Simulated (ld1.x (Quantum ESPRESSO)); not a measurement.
Logarithmic derivatives: Cm, PAW

Cm, PAW, made with ld1.x (Quantum ESPRESSO) 7.5 (PBEsol, scalar-relativistic). Core [Xe] 4f14 5d10, reference 5f7 6s2 6p6 6d1 7s2 7p0. Waves: 6s (bound): rcut 1.70, rcutus 1.85 bohr; 7s (bound): rcut 1.70, rcutus 1.85 bohr; 6p (bound): rcut 2.20, rcutus 2.75 bohr; 7p (bound, empty): rcut 2.20, rcutus 2.75 bohr; 6d (bound): rcut 3.85, rcutus 4.45 bohr; 6d channel at 2 Ry: rcut 3.85, rcutus 4.45 bohr; 5f (bound): rcut 1.20, rcutus 1.60 bohr; 5f channel at 0.05 Ry: rcut 1.20, rcutus 1.60 bohr. Local part: all-electron potential smoothed inside 2.95 bohr (lloc = -1). Core correction: Bessel-smoothed model core inside 1.20 bohr. Augmentation charge: BESSEL, radius 1.30 bohr.

The phase is arctan(r·u′/u) with u = r·R(r), unwrapped; energies in Ry, scanned from -6 to 5 Ry. A pole is an energy at which the radial function vanishes at the test radius. The pseudo phase is shifted by a multiple of π to meet the all-electron one at the reference energy, and phase errors are pseudo minus all-electron; the curves can meet again beyond the range given. Levels narrower than the energy grid can be missing from the lists of poles.

For each channel, where are the poles, and over which energies does the pseudopotential scatter like the atom?

```tsv
channel	radius (bohr)	reference energy (Ry)	poles, all-electron	poles, pseudo	unbroken range about the reference energy with phases within 0.05 rad	phase error 1 Ry above the reference energy (rad)
s	4.85	-0.33	-0.07, 2.26	-0.07, 2.15, 4.85	below 0.8	-0.013
p	4.85	-0.08	0.59, 3.22	0.58, 2.48	below 1.3	-0.009
d	4.85	-0.15	-0.03, 1.71, 4.68	-0.03, 1.71, 4.71	below 3.0	+0.006
f	4.85	-0.50	-0.49, 1.30, 3.53	-0.49, 1.30, 3.58	below 2.2	+0.000
```

Phases in the p channel:

```json
{"E (Ry)": "-6.00", "all-electron": "1.485", "pseudo": "1.485"}
{"E (Ry)": "-5.74", "all-electron": "1.483", "pseudo": "1.483"}
{"E (Ry)": "-5.48", "all-electron": "1.481", "pseudo": "1.481"}
{"E (Ry)": "-5.22", "all-electron": "1.478", "pseudo": "1.478"}
{"E (Ry)": "-4.96", "all-electron": "1.476", "pseudo": "1.476"}
{"E (Ry)": "-4.70", "all-electron": "1.473", "pseudo": "1.473"}
{"E (Ry)": "-4.44", "all-electron": "1.470", "pseudo": "1.470"}
{"E (Ry)": "-4.18", "all-electron": "1.467", "pseudo": "1.467"}
{"E (Ry)": "-3.92", "all-electron": "1.463", "pseudo": "1.463"}
{"E (Ry)": "-3.66", "all-electron": "1.459", "pseudo": "1.459"}
{"E (Ry)": "-3.40", "all-electron": "1.455", "pseudo": "1.455"}
{"E (Ry)": "-3.14", "all-electron": "1.449", "pseudo": "1.449"}
{"E (Ry)": "-2.88", "all-electron": "1.443", "pseudo": "1.443"}
{"E (Ry)": "-2.62", "all-electron": "1.436", "pseudo": "1.436"}
{"E (Ry)": "-2.36", "all-electron": "1.428", "pseudo": "1.428"}
{"E (Ry)": "-2.10", "all-electron": "1.417", "pseudo": "1.417"}
{"E (Ry)": "-1.84", "all-electron": "1.415", "pseudo": "1.415"}
{"E (Ry)": "-1.58", "all-electron": "1.394", "pseudo": "1.394"}
{"E (Ry)": "-1.32", "all-electron": "1.372", "pseudo": "1.372"}
{"E (Ry)": "-1.06", "all-electron": "1.342", "pseudo": "1.342"}
{"E (Ry)": "-0.80", "all-electron": "1.294", "pseudo": "1.294"}
{"E (Ry)": "-0.54", "all-electron": "1.200", "pseudo": "1.200"}
{"E (Ry)": "-0.28", "all-electron": "0.922", "pseudo": "0.921"}
{"E (Ry)": "-0.02", "all-electron": "-0.536", "pseudo": "-0.536"}
{"E (Ry)": "0.24", "all-electron": "-1.355", "pseudo": "-1.356"}
{"E (Ry)": "0.50", "all-electron": "-1.535", "pseudo": "-1.537"}
{"E (Ry)": "0.76", "all-electron": "-1.627", "pseudo": "-1.632"}
{"E (Ry)": "1.02", "all-electron": "-1.706", "pseudo": "-1.720"}
{"E (Ry)": "1.28", "all-electron": "-1.819", "pseudo": "-1.870"}
{"E (Ry)": "1.54", "all-electron": "-2.108", "pseudo": "-2.568"}
{"E (Ry)": "1.80", "all-electron": "-3.543", "pseudo": "-4.299"}
{"E (Ry)": "2.06", "all-electron": "-4.369", "pseudo": "-4.573"}
{"E (Ry)": "2.32", "all-electron": "-4.545", "pseudo": "-4.670"}
{"E (Ry)": "2.58", "all-electron": "-4.621", "pseudo": "-4.736"}
{"E (Ry)": "2.84", "all-electron": "-4.667", "pseudo": "-4.808"}
{"E (Ry)": "3.10", "all-electron": "-4.699", "pseudo": "-4.946"}
{"E (Ry)": "3.36", "all-electron": "-4.727", "pseudo": "-5.799"}
{"E (Ry)": "3.62", "all-electron": "-4.754", "pseudo": "-7.501"}
{"E (Ry)": "3.88", "all-electron": "-4.784", "pseudo": "-7.697"}
{"E (Ry)": "4.14", "all-electron": "-4.823", "pseudo": "-7.765"}
{"E (Ry)": "4.40", "all-electron": "-4.885", "pseudo": "-7.802"}
{"E (Ry)": "4.66", "all-electron": "-5.023", "pseudo": "-7.828"}
{"E (Ry)": "4.92", "all-electron": "-5.652", "pseudo": "-7.848"}
```

Timing: the calculation behind this took 2.1 s (wall time) on one thread (processor not recorded).
